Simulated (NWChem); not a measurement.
**Ionisation of tert-butylarsine (C$_{4}$H$_{11}$As)**

```
C
C 1 1.5253
H 2 1.1009 1 111.72
H 2 1.1009 3 107.85 1 123.14
H 2 1.1053 3 107.61 4 115.82
C 1 1.5286 2 110.35 3 179.47
H 6 1.1017 1 111.85 2 -180.00
H 6 1.1018 7 107.93 1 -123.35
H 6 1.1041 7 107.54 8 -115.59
C 1 1.5286 2 110.35 3 -58.56
H 10 1.1017 1 111.85 2 180.00
H 10 1.1018 11 107.93 1 123.35
H 10 1.1041 11 107.54 12 115.59
As 1 2.0098 2 111.96 3 60.46
H 14 1.5274 1 95.55 2 -46.33
H 14 1.5274 15 92.10 3 -77.30
```
Charge 0, spin multiplicity 1.

Everything below was run with NWChem. All single points use one geometry, from PBE0/def2-SVP, with no frequency check, so it may be a saddle point. It is one conformer; others weren't searched.

Basis set: def2-SVP. The species with one electron less has spin multiplicity 2 and keeps the geometry of the parent. Δ marks differences of total energies (open shells unrestricted). −ε marks an orbital energy of the parent. That orbital need not have the symmetry of the hole or added electron in the Δ rows.

The Hamiltonian is non-relativistic. The correlated methods keep 13 core orbitals frozen. B3LYP has NWChem's definition, with VWN1-RPA local correlation. No SCF solution was tested for a lower state.

Question: For the first vertical ionisation energy, G0W0@PBE0 gives 8.52 eV and ΔB2PLYP gives 9.00 eV. What do −ε(HOMO) of LC-wPBE (omega 0.3 per bohr), ΔB3LYP give?

Answer: −ε(HOMO) of LC-wPBE (omega 0.3 per bohr): 9.08 eV; ΔB3LYP: 9.03 eV.
